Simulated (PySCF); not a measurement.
Identify the unknown among the candidates.

All candidates are C5H7N3O.

- Rotational structure: rotational constants A, B, C: 3.285, 1.414, 1.001 GHz [GFN2-xTB]
- NMR, other nuclei: isotropic shieldings of nuclei other than C and H, by class: -142 (1 N), -104 (1 N), 73 (1 N), -315 (1 O) ppm [GIAO PBE0/pcSseg-1]
- Polarisability: 84.5 au [B3LYP/def2-SVPD]
- Dipole: 4.55 D [B3LYP/def2-SVPD]
- UV, first state: lowest singlet excitation: 3.74 eV (332 nm, f = 0.001) [TDDFT B3LYP/def2-SVPD]
- UV, strongest line: among the 8 lowest singlet transitions: S3 at 5.15 eV (241 nm, f = 0.347) [TDDFT B3LYP/def2-SVPD]
- 1H NMR: chemical shifts (computed TMS as zero) by class: 10.29 (1 H), 3.91 (3 H), 2.60 (3 H) ppm [GIAO PBE0/pcSseg-1]
- 13C NMR: chemical shifts (computed TMS as zero) by class: 189.2 (1 C), 158.6 (1 C), 156.4 (1 C), 33.0 (1 C), 12.4 (1 C) ppm [GIAO PBE0/pcSseg-1]
- Triplet: lowest triplet excitation (Tamm–Dancoff): 3.28 eV [TDA B3LYP/def2-SVPD]

Gas-phase values; electronic properties from PySCF, density fitting. Levels stand in brackets. Geometry: GFN2-xTB, one conformer, isolated molecule. GFN2-xTB frequencies show an imaginary mode (60i cm⁻¹), so this geometry is no minimum at that level. NMR values are class means; diastereotopic atoms form classes of their own.

Question: Which candidate is it?
A. `C=N[C@H](C)c1ncno1`
B. `Cc1nnc(C=O)n1C`
C. `CC(=O)c1nncn1C`
D. `CCn1nncc1C=O`
E. `CC(=O)c1cnn(C)n1`

Answer: B. It is `Cc1nnc(C=O)n1C`. Numbering: `[CH3:1][c:2]1[n:3][n:4][c:5]([CH:6]=[O:7])[n:8]1[CH3:9]`. Its formula, C5H7N3O, gives 4 degrees of unsaturation: 1 ring and 3 π bonds in the structure found (Kekulé form). 5 carbons fall into 5 classes; from least to most shielded: aldehyde carbon [C6] (189.2 ppm), substituted aromatic carbon [C5] (158.6 ppm), substituted aromatic carbon [C2] (156.4 ppm), N-methyl carbon [C9] (33.0 ppm), benzylic-type carbon [C1] (12.4 ppm). Hydrogen classes from least to most shielded: 1 H on an aldehyde carbon, C6 (10.29 ppm), 3 H on an N-methyl carbon, C9 (3.91 ppm, a mean of values up to 0.5 ppm apart in this geometry), 3 H on a benzylic-type carbon, C1 (2.60 ppm, a mean of values up to 0.9 ppm apart in this geometry). The other shieldings belong to: -142 ppm, pyridine-type nitrogen [N4]; -104 ppm, pyridine-type nitrogen [N3]; 73 ppm, pyrrole-type nitrogen [N8]; -315 ppm, aldehyde oxygen [O7]. The optimised geometry has point group Cs and is an asymmetric top.

The others, at the same levels:
- `C=N[C@H](C)c1ncno1` fails: its computed 13C shifts are 186.7 (1 C), 162.6 (1 C), 159.1 (1 C), 69.4 (1 C), 22.5 (1 C) ppm, 1H shifts are 8.32 (1 H), 7.99 (1 H), 7.35 (1 H), 4.72 (1 H), 1.92 (3 H) ppm and smallest rotational constant is 1.063 GHz (against 1.001 GHz).
- `CC(=O)c1nncn1C` fails: its computed 13C shifts are 197.3 (1 C), 155.8 (1 C), 149.3 (1 C), 34.9 (1 C), 30.8 (1 C) ppm, 1H shifts are 7.81 (1 H), 4.02 (3 H), 2.98 (3 H) ppm and rotational constant A is 2.756 GHz (against 3.285 GHz).
- `CCn1nncc1C=O` fails: its computed 13C shifts are 183.8 (1 C), 147.0 (1 C), 140.0 (1 C), 46.8 (1 C), 19.3 (1 C) ppm, 1H shifts are 10.35 (1 H), 8.20 (1 H), 4.91 (2 H), 1.47 (3 H) ppm and rotational constant A is 2.335 GHz (against 3.285 GHz).
- `CC(=O)c1cnn(C)n1` fails: its computed 13C shifts are 196.1 (1 C), 152.2 (1 C), 141.1 (1 C), 41.9 (1 C), 30.5 (1 C) ppm, 1H shifts are 8.18 (1 H), 4.30 (3 H), 2.67 (3 H) ppm and rotational constant A is 4.090 GHz (against 3.285 GHz).

Each candidate is one conformer, not necessarily the lowest. The conformers computed, where there is a choice (atom-mapped SMILES and torsion angles):
- `[CH3:1][c:2]1[n:3][n:4][c:5]([CH:6]=[O:7])[n:8]1[CH3:9]`: N4–C5–C6–O7 180°
- `[CH2:1]=[N:2][C@H:3]([CH3:4])[c:5]1[n:6][cH:7][n:8][o:9]1`: C1–N2–C3–C4 -133°, N2–C3–C5–N6 -101°
- `[CH3:1][C:2](=[O:3])[c:4]1[n:5][n:6][cH:7][n:8]1[CH3:9]`: C1–C2–C4–N5 0°
- `[CH3:1][CH2:2][n:3]1[n:4][n:5][cH:6][c:7]1[CH:8]=[O:9]`: C1–C2–N3–N4 -96°, C6–C7–C8–O9 178°
- `[CH3:1][C:2](=[O:3])[c:4]1[cH:5][n:6][n:7]([CH3:8])[n:9]1`: C1–C2–C4–C5 180°

Time and hardware: 9 timed runs behind this (inputs of 16 atoms) took 27 s to 2.4 min of wall time each (median 74 s), on one thread of various Arm Neoverse processors (where recorded). For example: PBE0/pcSseg-1 NMR shielding (5 runs), 27 to 93 s each; TDDFT B3LYP/def2-SVPD, 50 s; TDDFT PBE0/def2-SVPD, 1.9 min. This isn't a like-for-like benchmark. Some hosts were shared with other jobs.
